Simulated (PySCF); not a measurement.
BrClGaHO, SMILES [OH][Ga]([Cl])[Br]. Heavy atoms are numbered as in [Ga:1]([Cl:2])([Br:3])[OH:4]. Hydrogens are named by the atom that carries them.

Coordinates come from a PBE0-D3(BJ)/def2-SVP optimisation. The structure was generated by enumeration; whether it is a known compound was not checked. Other conformers were not sampled.

The numbers are results of PBE/def2-TZVP in PySCF, not measurements.

Atomic charges (e), one atom of each kind:

```
atom       IAO  meta-Löwdin  Löwdin
-------  -----  -----------  ------
Ga1       0.80            ?   -0.48
Cl2      -0.28        -0.25    0.21
Br3      -0.18        -0.19    0.24
O4 (OH)  -0.71            ?   -0.16
H on O4   0.37            ?    0.18
```

Q: Some entries are withheld; supply them. (The exact figures need the calculation; the answer reports its results.)

A: 
- Ga1, meta-Löwdin: 0.75
- O4 (OH), meta-Löwdin: -0.66
- H on O4, meta-Löwdin: 0.35
